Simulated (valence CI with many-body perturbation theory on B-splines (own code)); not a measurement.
# Level structure of Fr LXXIII

Computed by relativistic CI+MBPT: five valence electrons over a frozen Dirac-Fock core [Ne], radial functions for each j: 11 s, 11 p, 10 d, 8 f, 5 g, 2 h, with the one-electron correlation potential Σ1, the two-electron term Σ2, the three-electron term Σ3, Breit, model QED; selected CI, second order for the rest, scaled by the run's own slope (own B-spline code, finite nucleus).

No measured spectrum was set against this ion. As an estimate, large intervals hold to a few tenths of a per cent, small ones and those within an open d or f shell to about a per cent. Among the levels kept, up to 3300 cm⁻¹ of a level comes from second order outside the variational space, and about a tenth of that is noise between levels of different J, which matters for small intervals.

Levels 136 to 172 of 172, with energies above the lowest level, (3s^2 3p1/2^2 3p3/2) J=3/2. "Leading %" is the weight of the configuration and term that name the level; weights of strongly mixed levels are sums over their largest components and can fall short. In the jj column 3d3/2^4 stands for four electrons in 3d with j = 3/2. Lifetimes count E1, E2, E3, M1 and M2 decay at the calculated energies, and are blank where another channel may lead or the interval is too uncertain; long ones can be off by a factor of two.

| No. | Configuration | Term | J | E (eV) | Leading % | Lifetime | Leading jj |
| --- | --- | --- | --- | --- | --- | --- | --- |
| 136 | 3s3p³3d | ²D° | 5/2 | 2307.2 | 23 | 84.0 fs | 3s 3p1/2 3p3/2^2 3d5/2 (79 %) |
| 137 | 3s3p³3d | ²D° | 3/2 | 2307.3 | 27 | 113 fs | 3s 3p1/2 3p3/2^2 3d5/2 (76 %) |
| 138 | 3s3p²3d² | ⁶G | 5/2 | 2307.4 | 20 | 549 fs | 3s 3p1/2 3p3/2 3d3/2^2 (78 %) |
| 139 | 3s²3p3d² | ⁴G° | 9/2 | 2315.7 | 48 | 60.1 fs | 3s^2 3p3/2 3d3/2 3d5/2 (73 %) |
| 140 | 3s²3p3d² | ²H° | 11/2 | 2321.2 | 68 | 129 fs | 3s^2 3p3/2 3d3/2 3d5/2 (96 %) |
| 141 | 3s3p²3d² | ⁶G | 7/2 | 2324.3 | 18 | 164 fs | 3s 3p1/2 3p3/2 3d3/2^2 (81 %) |
| 142 | 3s²3p3d² | ⁴F° | 7/2 | 2324.6 | 28 | 50.7 fs | 3s^2 3p3/2 3d3/2 3d5/2 (70 %) |
| 143 | 3s3p²3d² | ⁶F | 3/2 | 2326.5 | 16 | 137 fs | 3s 3p1/2 3p3/2 3d3/2^2 (55 %) |
| 144 | 3p⁴3d | ²F | 7/2 | 2329.5 | 20 | 174 fs | 3p1/2^2 3p3/2^2 3d3/2 (60 %) |
| 145 | 3p⁴3d | ⁴P | 1/2 | 2331.3 | 34 | 135 fs | 3p1/2^2 3p3/2^2 3d3/2 (66 %) |
| 146 | 3s²3p3d² | ⁴D° | 5/2 | 2332.3 | 41 | 65.8 fs | 3s^2 3p3/2 3d3/2 3d5/2 (83 %) |
| 147 | 3s²3p3d² | ²G° | 7/2 | 2332.7 | 39 | 95.8 fs | 3s^2 3p3/2 3d3/2 3d5/2 (93 %) |
| 148 | 3s²3p3d² | ²F° | 5/2 | 2333.7 | 20 | 70.9 fs | 3s^2 3p3/2 3d3/2 3d5/2 (80 %) |
| 149 | 3s²3p3d² | ⁴D° | 3/2 | 2335.7 | 31 | 57.3 fs | 3s^2 3p3/2 3d3/2 3d5/2 (75 %) |
| 150 | 3p⁴3d | ⁴D | 5/2 | 2335.8 | 22 | 87.7 fs | 3p1/2^2 3p3/2^2 3d3/2 (64 %) |
| 151 | 3s3p²3d² | ²G | 9/2 | 2341.3 | 26 | 436 fs | 3s 3p1/2 3p3/2 3d3/2^2 (97 %) |
| 152 | 3s²3p3d² | ²S° | 1/2 | 2342.4 | 26 | 47.4 fs | 3s^2 3p3/2 3d3/2 3d5/2 (67 %) |
| 153 | 3p⁴3d | ²D | 3/2 | 2349.5 | 37 | 131 fs | 3p1/2^2 3p3/2^2 3d3/2 (60 %) |
| 154 | 3s²3p3d² | ²G° | 7/2 | 2354.6 | 34 | 64.5 fs | 3s^2 3p3/2 3d3/2 3d5/2 (83 %) |
| 155 | 3s²3p3d² | ²G° | 9/2 | 2360.2 | 66 | 76.9 fs | 3s^2 3p3/2 3d3/2 3d5/2 (89 %) |
| 156 | 3s²3p3d² | ⁴D° | 5/2 | 2361.9 | 28 | 52.9 fs | 3s^2 3p3/2 3d3/2 3d5/2 (75 %) |
| 157 | 3s²3p3d² | ²D° | 3/2 | 2366.6 | 51 | 78.4 fs | 3s^2 3p3/2 3d3/2 3d5/2 (89 %) |
| 158 | 3s3p²3d² | ⁴F | 3/2 | 2369.5 | 23 | 89.8 fs | 3s 3p1/2 3p3/2 3d3/2^2 (87 %) |
| 159 | 3s²3p3d² | ⁴S° | 3/2 | 2370.6 | 27 | 46.3 fs | 3s^2 3p3/2 3d3/2 3d5/2 (71 %) |
| 160 | 3s3p²3d² | ⁴G | 5/2 | 2372.3 | 26 | 70.1 fs | 3s 3p1/2 3p3/2 3d3/2^2 (97 %) |
| 161 | 3s3p²3d² | ⁴P | 3/2 | 2375.2 | 12 | 66.8 fs | 3s 3p1/2 3p3/2 3d3/2^2 (66 %) |
| 162 | 3s²3p3d² | ²F° | 5/2 | 2376.5 | 66 | 73.1 fs | 3s^2 3p3/2 3d3/2 3d5/2 (87 %) |
| 163 | 3s²3p3d² | ²P° | 1/2 | 2376.7 | 72 | 88.6 fs | 3s^2 3p3/2 3d3/2 3d5/2 (93 %) |
| 164 | 3s3p²3d² | ²G | 7/2 | 2379.1 | 28 | 74.5 fs | 3s 3p1/2 3p3/2 3d3/2^2 (96 %) |
| 165 | 3s3p²3d² | ⁴G | 5/2 | 2380.7 | 22 | 68.8 fs | 3s 3p1/2 3p3/2 3d3/2^2 (96 %) |
| 166 | 3s3p²3d² | ⁴D | 3/2 | 2382.1 | 25 | 60.9 fs | 3s 3p1/2 3p3/2 3d3/2^2 (94 %) |
| 167 | 3s3p²3d² | ⁴P | 1/2 | 2388.0 | 33 | 45.1 fs | 3s 3p1/2 3p3/2 3d3/2^2 (86 %) |
| 168 | 3s3p²3d² | ⁴D | 7/2 | 2390.4 | 11 | 46.7 fs | 3s 3p1/2 3p3/2 3d3/2^2 (79 %) |
| 169 | 3s3p²3d² | ²D | 5/2 | 2391.3 | 23 | 99.1 fs | 3s 3p1/2 3p3/2 3d3/2^2 (95 %) |
| 170 | 3s3p²3d² | ²D | 3/2 | 2413.2 | 12 | 50.8 fs | 3s 3p1/2 3p3/2 3d3/2^2 (65 %) |
| 171 | 3s3p²3d² | ²P | 1/2 | 2417.9 | 34 | 43.1 fs | 3s 3p1/2 3p3/2 3d3/2^2 (96 %) |
| 172 | 3s3p²3d² | ²F | 5/2 | 2434.4 | 30 | 33.2 fs | 3s 3p1/2 3p3/2 3d3/2^2 (90 %) |

Where two levels of one J and parity lie close, their mixing, g and order are uncertain.

The calculation behind this took 2.7 min on one thread of Arm Neoverse V1. The host was shared with other jobs.
